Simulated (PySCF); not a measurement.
Predicted microwave data (PySCF, PBE0-D3(BJ)/def2-SVP geometry optimisation, gas phase) for one isomer of C6H10FPS:

- Rotational constants: A = 2143, B = 734.9, C = 678.1 MHz
- Dipole components: |μa| = 3.07 D, |μb| = 0.91 D, |μc| = 2.05 D
- Inertial defect: -178.18 u·Å²
- κ: -0.92

Task: Which candidate fits, each taken in the one conformer that was computed?
A. `[CH3:1][C:2]1=[C:3]([F:4])[CH2:5][P@:6]([CH3:7])(=[S:8])[CH2:9]1` with C2–C3–C5–P6 -14°, C3–C5–P6–C7 -86°, C5–P6–C9–C2 -20°, C1–C2–C9–P6 -167°
B. `[CH3:1][CH2:2][P@@:3]1(=[S:4])[CH:5]=[C:6]([F:7])[CH2:8][CH2:9]1` with C1–C2–P3–S4 178°, C2–P3–C5–C6 102°, C5–C6–C8–C9 11°, C6–C8–C9–P3 -14°, C2–P3–C9–C8 -96°

Result: A. It is CC1=C(F)C[P@](C)(=S)C1, a near-prolate asymmetric top, point group C1. The candidates at the same level (rigid rotor, commonest isotopes):

```csv
SMILES,A (MHz),B (MHz),C (MHz),μa (D),μb (D),μc (D),Δ (u·Å²),point group,rotor
CC[P@@]1(=S)C=C(F)CC1,1605,886.6,726.0,3.15,3.21,1.29,-188.82,C1,asymmetric top
CC1=C(F)C[P@](C)(=S)C1,2143,734.9,678.1,3.07,0.91,2.05,-178.18,C1,near-prolate asymmetric top
```

`CC[P@@]1(=S)C=C(F)CC1` has A 25 % too low. No structure here is proved a minimum.

Cost: of two timed runs behind this (PBE0-D3(BJ)/def2-SVP geometry optimisation; inputs of 19 atoms), the shorter took 1.7 min of wall time and the longer 2.9 min, on one thread of Arm Neoverse V1 or Arm Neoverse V2. The hosts were shared with other jobs, which can slow a run.
